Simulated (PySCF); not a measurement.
Series: strange bonding at carbon and silicon. Isolated molecules, 0 K electronic values unless said otherwise. Each species was relaxed from one start; no search for lower structures was made at this level. Strings in code marks are SMILES.

Calculation: ωB97X-D3(BJ)/def2-SVP // B3LYP-D3(BJ)/def2-SVP (PySCF). All candidates: neutral, multiplicity 1. Delta-SCF ions had no search for a lower state. Excitations are Tamm–Dancoff values on a coarser integration grid. The basis has no diffuse functions, so Rydberg states are missing or too high.

```json
{
 "vertical ionisation energy (Delta-SCF)": "4.69 eV",
 "S1 excitation (TDA)": "2.19 eV",
 "LUMO": "2.10 eV"
}
```

Name which member has these values.
A. diboryne with two imidazolylidenes `[B-](#[B-]c1[nH]cc[nH+]1)c1[nH]cc[nH+]1`
B. pentasila[1.1.1]propellane `[SiH2]1[Si]23[SiH2][Si]12[SiH2]3`
C. twistane `C1CC2CC3CCC2CC13`
D. [1.1.1]propellane `C1C23CC12C3`

A, diboryne with two imidazolylidenes `[B-](#[B-]c1[nH]cc[nH+]1)c1[nH]cc[nH+]1`. The others give twistane `C1CC2CC3CCC2CC13`: 9.71 eV, 8.87 eV, 3.42 eV; pentasila[1.1.1]propellane `[SiH2]1[Si]23[SiH2][Si]12[SiH2]3`: 8.77 eV, 3.62 eV, -0.88 eV; [1.1.1]propellane `C1C23CC12C3`: 9.73 eV, 8.44 eV, 2.62 eV
